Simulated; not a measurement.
Reaction (formal loss of a carbene): `FC([SiH3])CBr` → `FC([SiH3])Br` + `[CH2]` (triplet)

Program: an electronic-structure code. Geometries: PBE0-D4/def2-TZVP. ΔE: electronic, gas phase. CCSD(T)/CBS adds triple-zeta CCSD(T) − MP2 to the extrapolated MP2 energy (def2 sets, frozen cores). This one scheme is used for every species. Triplets are unrestricted, without spin–orbit coupling. For Br outer-core shells are correlated without core-valence functions, which leaves a few kJ/mol of doubt a bond. Scalar relativity is left out up to krypton. One conformer a species, not always the lowest.

`FC([SiH3])CBr`:

Cartesian coordinates in Å:
```
F 1.093 -0.269 -1.452
C 0.557 -0.297 -0.168
Si 0.214 1.507 0.362
C -0.684 -1.138 -0.149
Br -0.325 -3.018 -0.519
H 1.315 -0.734 0.492
H -0.258 1.504 1.772
H -0.834 2.086 -0.516
H 1.471 2.284 0.248
H -1.152 -1.109 0.834
H -1.396 -0.815 -0.906
```

`FC([SiH3])Br`:

Z-matrix (Å, degrees):
```
C
Si 1 1.904
Br 1 1.953 2 108.3
F 1 1.366 2 111.5 3 120.3
H 1 1.091 2 114.6 3 -116.3
H 2 1.482 1 107.7 3 62.1
H 2 1.480 1 108.3 3 -58.5
H 2 1.486 1 108.4 3 -178.7
```

`[CH2]` (triplet):

```xyz
3

C    -0.213   -0.154   -0.083
H    -0.430    0.405    0.814
H     0.644   -0.251   -0.731
```

```
          species  CCSD(T)/def2-TZVPP energy (Eh)
  `FC([SiH3])CBr`                     -3041.16164
   `FC([SiH3])Br`                     -3001.91916
`[CH2]` (triplet)                       -39.07850
```

Question: Work out ΔE.

Answer: ΔE = (-3001.91916) + (-39.07850) − (-3041.16164) = 0.16398 Eh = +430.5 kJ/mol. CCSD(T)/CBS gives +440.8 kJ/mol.

Largest T1 diagnostic among the species: 0.011.

In def2-TZVPP, CCSD(T) changes the Hartree–Fock value by +133.0 kJ/mol (the triples alone add +10.2 kJ/mol) and MP2 changes it by +145.2 kJ/mol. The D4 term adds +10.0 kJ/mol with B3LYP and +5.5 kJ/mol with PBE0; it sums over pairs of atoms, weighted by their polarisabilities, and B3LYP, whose exchange is more repulsive, gets the larger term. From PBE to PBE0 (25 % exact exchange), in def2-TZVPP and without D4, ΔE moves by −5.0 kJ/mol.

B3LYP here is the variant with VWN-RPA as its local correlation; programs differ in this.

Wall times of runs on species here (3 to 11 atoms): PBE0-D4/def2-TZVP vibrational analysis, 1.9 s on 2 threads; PBE0-D4/def2-TZVPP single point (3 runs), 0.5 to 6.5 s each on 2 to 4 threads; CCSD(T)/def2-TZVPP single point (3 runs), 1 to 94 s each on 2 to 4 threads, plus one NVIDIA H100 GPU for one of the runs; PBE0-D4/def2-TZVP relaxation (3 runs), 2.4 to 22 s each on 2 to 4 threads, plus one NVIDIA H100 GPU for one of the runs. They ran on AMD EPYC 7R13 or Arm Neoverse V1. The hosts and some GPUs were shared, and the program was a development build.
